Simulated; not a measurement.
Input (CCSD(T)/6-31G):

Input:
```yaml
crystal:
  periodic: [false, false, false]
  atoms:
    - {symbol: C, position_ang: [-1.47973244, 0.22493422, 0.26101018]}
    - {symbol: C, position_ang: [-0.56098924, -1.01898800, 0.19789794]}
    - {symbol: C, position_ang: [0.66397560, -0.08284509, 0.24969577]}
    - {symbol: C, position_ang: [-0.28337810, 1.10566747, -0.16997662]}
    - {symbol: N, position_ang: [1.76012781, -0.36693443, -0.60188157]}
    - {symbol: H, position_ang: [-1.79594478, 0.44810131, 1.28030313]}
    - {symbol: H, position_ang: [-2.35483935, 0.23384940, -0.38659747]}
    - {symbol: H, position_ang: [-0.60627575, -1.51340643, -0.77285418]}
    - {symbol: H, position_ang: [-0.65838634, -1.76518574, 0.98554303]}
    - {symbol: H, position_ang: [0.99352857, 0.08912077, 1.28489338]}
    - {symbol: H, position_ang: [-0.12850974, 2.06102873, 0.32922673]}
    - {symbol: H, position_ang: [-0.25073914, 1.24936067, -1.24984252]}
    - {symbol: H, position_ang: [2.44101704, 0.39306058, -0.48926457]}
basis:
  gaussian:
    orbitals: 6-31G
magnetization: {spin_polarized: true, initial_magnetization: 1}
correlation: {method: ccsd_t, electrons: outside_noble_gas}
```

Output:

```
Functional definition: HF
integrals: 0.07 GiB planned
896 factors; integrals over basis functions are off by at most 2.1e-4 eV
mean field: 0.20 GiB planned
mean field evaluation 1: about -5722.1301 eV, gradient 2.0e1 eV
mean field evaluation 2: about -5722.1270 eV, gradient 2.0e1 eV
mean field evaluation 4: about -5725.3355 eV, gradient 2.9e0 eV
mean field evaluation 8: about -5725.4890 eV, gradient 7.3e-2 eV
mean field evaluation 16: about -5724.8324 eV, gradient 9.1e0 eV
mean field evaluation 32: about -5725.4884 eV, gradient 1.4e-4 eV
mean field evaluation 64: about -5719.6108 eV, gradient 7.9e0 eV
mean field -5725.48844154 eV, -210.4078193511 hartree, gradient 1.5e-6 eV, S^2 0.761006; 3 other end points of the search recorded, 0 dependent functions left out
determinant -5725.48844154 eV, -210.4078193511 hartree, with singles and doubles -5739.00859666 eV, -210.9046758875 hartree
determinant -5723.51040872 eV, -210.3351279858 hartree, with singles and doubles -5737.01342272 eV, -210.8313545975 hartree
5 core orbitals not correlated
reference -5725.48844154 eV, -210.4078193511 hartree; 15, 14 occupied and 41, 42 virtual orbitals, 896 factors
second order -11.99912952 eV of doubles, -0.00000000 eV of singles
coupled cluster: 0.33 GiB planned
cycle   1  -13.51980935 eV  change    3.5e-4 eV  update   1.0e-3
cycle   2  -13.51978068 eV  change    2.9e-5 eV  update   6.9e-4
cycle   3  -13.51958303 eV  change    2.0e-4 eV  update   3.3e-4
cycle   4  -13.51974135 eV  change   -1.6e-4 eV  update   1.6e-4
cycle   5  -13.52002382 eV  change   -2.8e-4 eV  update   1.0e-4
cycle   6  -13.52021605 eV  change   -1.9e-4 eV  update   8.0e-5
cycle   7  -13.52008844 eV  change    1.3e-4 eV  update   4.4e-5
cycle   8  -13.51999794 eV  change    9.1e-5 eV  update   1.6e-5
cycle   9  -13.52000094 eV  change   -3.0e-6 eV  update   4.3e-6
perturbative correction -0.33621650 eV, -0.0123557285 hartree
Total energy: -5739.34465898 eV, -210.9170259499 hartree
```

It need not be the lowest isomer of its formula.
